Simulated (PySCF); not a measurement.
Computed with PBE-D3(BJ)/def2-TZVP // B3LYP-D3(BJ)/def2-SVP run with PySCF 2.14.0. Isolated molecules, 0 K electronic values unless said otherwise. One relaxed conformer stands for a flexible species; it need not be the lowest. Excitations are Tamm–Dancoff values on a coarser integration grid. The basis has no diffuse functions, so Rydberg states are missing or too high.

Reference species (SMILES): `c1cc(-c2ccccc2)ccc1` (C–C–C–C torsion 37°) (neutral, multiplicity 1).

| Quantity | Result |
|---|---|
| LUMO | -1.82 eV |
| S1 oscillator strength | 0.000 |
| S1 excitation (TDA) | 4.50 eV |
| HOMO–LUMO gap | 3.87 eV |

Changed species: `c1c(ccnc1)-c1ccncc1` (C–C–C–C torsion 34°) (2 ring CH replaced by N; the reference has parent ring).

Problem. What does the change do to the LUMO, S1 oscillator strength, S1 excitation (TDA) and HOMO–LUMO gap?

Solution. the LUMO falls by 0.89 eV, to -2.71 eV; the S1 oscillator strength hardly moves; the S1 excitation (TDA) falls by 1.01 eV, to 3.49 eV; the HOMO–LUMO gap decreases by 0.53 eV, to 3.34 eV.
